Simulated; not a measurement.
Values are calculated unless marked as measured or tabulated.
Charge is removed step by step from the 6s1/2 level of Po, starting from [Hg] 6p4. Level of theory: Dirac Kohn-Sham, PBE, spin-unpolarised, spherical densities, finite nucleus; open shells fill j = l - 1/2 first; Fermi nuclear charge, rms radius 5.5628 fm (a radial shooting solver on a logarithmic mesh with Libxc functionals).

| removed (e) | E - E(0) (eV) | eigenvalue (eV) | E minus straight line (eV) |
|---|---|---|---|
| 0 | 0.000 | -16.427 | 0.000 |
| 0.25 | 4.376 | -18.592 | -0.845 |
| 0.5 | 9.303 | -20.837 | -1.139 |
| 0.75 | 14.800 | -23.150 | -0.862 |
| 1 | 20.883 | -25.525 | 0.000 |

Removing the whole electron costs 20.883 eV by Delta-SCF, against 16.427 eV from minus the eigenvalue at the starting occupation. Slater's transition state (half an electron removed) gives 20.837 eV. Integrating minus the eigenvalue over the occupation (Janak's theorem) gives 20.883 eV. The mean slope of the eigenvalue, de/dn, is 9.10 eV per electron.

Time and hardware: 5 timed runs behind this took 0.15 to 0.16 s of wall time each (median 0.16 s), on one thread (processor not recorded).
